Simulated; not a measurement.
Results of a calculation; reference values are marked as such.
Minus the highest occupied eigenvalue as an estimate of the ionisation energy, Ho40+ to Ho59+. The LB94 potential has the -1/r tail that LDA and GGA lack but no energy functional. Level of theory: non-relativistic Kohn-Sham, LB94 model potential, spin-polarised, spherical densities, point nucleus; open shells are filled with parallel spins first (spin-orbit coupling, left out, can overturn this in heavy ions); relativity is left out, which matters for an element this heavy (a radial shooting solver on a logarithmic mesh with Libxc functionals).

\begin{tabular}{lrrrrrr}
species & configuration & HOMO & -e(HOMO) (eV) & <r> (bohr) & IE, NIST (eV) & kind \\ \hline
Ho40+ & [Ar] 3d9 & 3d down & 3126.2 & 0.201 & 3125 & theory \\
Ho41+ & [Ar] 3d8 & 3d down & 3237.0 & 0.199 & 3238 & theory \\
Ho42+ & [Ar] 3d7 & 3d down & 3349.0 & 0.198 & 3359 & theory \\
Ho43+ & [Ar] 3d6 & 3d down & 3462.0 & 0.196 & 3476 & theory \\
Ho44+ & [Ar] 3d5 & 3d up & 3600.8 & 0.194 & 3592 & theory \\
Ho45+ & [Ar] 3d4 & 3d up & 3718.2 & 0.192 & 3760 & theory \\
Ho46+ & [Ar] 3d3 & 3d up & 3836.8 & 0.191 & 3880 & theory \\
Ho47+ & [Ar] 3d2 & 3d up & 3956.5 & 0.189 & 4009 & theory \\
Ho48+ & [Ar] 3d1 & 3d up & 4077.2 & 0.188 & 4131 & theory \\
Ho49+ & [Ar] & 3p & 4410.1 & 0.216 & 4469 & theory \\
Ho50+ & [Ne] 3s2 3p5 & 3p down & 4515.9 & 0.215 & 4576 & theory \\
Ho51+ & [Ne] 3s2 3p4 & 3p down & 4622.0 & 0.214 & 4693 & theory \\
Ho52+ & [Ne] 3s2 3p3 & 3p up & 4746.0 & 0.213 & 4802 & theory \\
Ho53+ & [Ne] 3s2 3p2 & 3p up & 4854.4 & 0.211 & 5135 & theory \\
Ho54+ & [Ne] 3s2 3p1 & 3p up & 4963.1 & 0.210 & 5258 & theory \\
Ho55+ & [Ne] 3s2 & 3s & 5185.0 & 0.222 & 5494 & theory \\
Ho56+ & [Ne] 3s1 & 3s up & 5294.1 & 0.221 & 5611 & theory \\
Ho57+ & [Ne] & 2p & 12350.8 & 0.0798 & 12495 & theory \\
Ho58+ & [He] 2s2 2p5 & 2p down & 12635.0 & 0.0793 & 12790 & theory \\
Ho59+ & [He] 2s2 2p4 & 2p down & 12917.0 & 0.0788 & 13116 & theory \\
\end{tabular}

Reference values: NIST Atomic Spectra Database (exp. = measured, semi-emp. = semi-empirical, theory = theoretical value adopted there). Relativity is left out here, which matters for elements this heavy. Open shells are spherical and high-spin; term and fine-structure splittings are not resolved. For the highly charged ions the gap to NIST does not measure LB94 alone. Relativity, which these runs lack, binds the s electron of Ho56+ more strongly by about 270 eV (Dirac minus Schroedinger energy of a one-electron ion with the same level; inner penetration adds to it), while NIST minus -e(HOMO) is 316.89 eV. Steps in the NIST column where removal passes from j = l + 1/2 to j = l - 1/2 have no counterpart in these runs.

Timing: 20 timed runs behind this took 0.05 to 0.1 s of wall time each (median 0.08 s), on one thread (processor not recorded).
